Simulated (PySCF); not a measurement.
Unknown compound

An unknown has the formula C$_{7}$H$_{8}$ClFSi. Its calculated NMR data are:

1H NMR (600 MHz, computed): δ 6.22 (br s, 1H), 6.19 (m, 1H), 5.62 (br s, 1H), 5.31 (m, 1H), 4.82 (m, 1H), 2.12 (s, 3H).

13C{1H} NMR (computed): δ 174.9 (C), 152.7 (C), 141.9 (C), 136.7 (CH2), 134.6 (CH), 104.4 (CH), 29.3 (CH3).

- shielding tensors at PBE0/pcSseg-1 (GIAO)
- GFN2-xTB structure
- code: PySCF
- a single conformation, non-relativistic, isolated molecule, equivalent nuclei averaged

Shifts are taken against calculated references (same method and geometry level): TMS for 1H and 13C.

Which candidate is it?
A. FCc1cccc([SiH3])c1Cl
B. C=C(C)[Si@@H]1C=C(F)C(Cl)=C1
C. C/C=C/C1=C(F)[SiH2]C=C1Cl
D. C#C[C@@]1(Cl)C([SiH2]F)=C[C@H]1C
E. C=C(Cl)C#C[Si@@H](F)/C=C/C

Answers

B. 

Rings plus π bonds: 4 (1 ring in the answer). 7 carbon signals for 7 carbons: no two carbons are equivalent. Carbon types of the structure: 3 × C, 2 × CH, 1 × CH2, 1 × CH3, leaving 1 H on heteroatoms. δC 174.9, 152.7, 141.9: fully substituted alkene carbon. δC 136.7: terminal =CH2 carbon; as expected for a trigonal carbon in a double bond. δC 134.6, 104.4: alkene CH; the olefinic region. δH 6.19, 5.31: hydrogen on an alkene CH; a vinylic proton, deshielded by the sp2 carbon and the C=C anisotropy. δH 2.12: hydrogen on an allylic methyl carbon; allylic position.

The others: C=C(Cl)C#C[Si@@H](F)/C=C/C has carbons computed at 159.7, 132.6, 132.0, 130.1, 107.4, 102.6, 27.3; C/C=C/C1=C(F)[SiH2]C=C1Cl would give 5 signals for carbon-bound and other non-exchanging H, not 6; C#C[C@@]1(Cl)C([SiH2]F)=C[C@H]1C has carbons computed at 168.7, 156.9, 87.0, 85.3, 65.1, 59.7, 18.3, with a different DEPT pattern; FCc1cccc([SiH3])c1Cl would give 5 signals for carbon-bound and other non-exchanging H, not 6.

Carbons that carry Cl, above all several Cl atoms, come out too deshielded, partly because spin–orbit coupling is missing. Splittings by 19F in the carbon and heteronuclear signals aren't shown, as no couplings were computed. Shifts are as computed. Against solution values, carbons near 30 ppm lie about +3 ppm off and those near 130 ppm about +5 ppm; carbons on Cl a further +6 ppm. Of 1309 compounds with measured shifts, 239 miss one by over three times the rms of a fit or turn the order of signals round; such compounds aren't used in these exercises. No couplings were computed; multiplicities are counted from neighbouring protons, with m where these are inequivalent, close in shift, in a saturated or five-membered ring or joined by F or P, and br s for small geminal =CH2 splittings.

Timing: 5 timed runs behind this (PBE0/pcSseg-1 NMR shielding; inputs of 18 atoms) needed 85 s to 2 min of wall time each (median 1.7 min), on one thread of Arm Neoverse N1. The hosts were shared, so the times are rough.
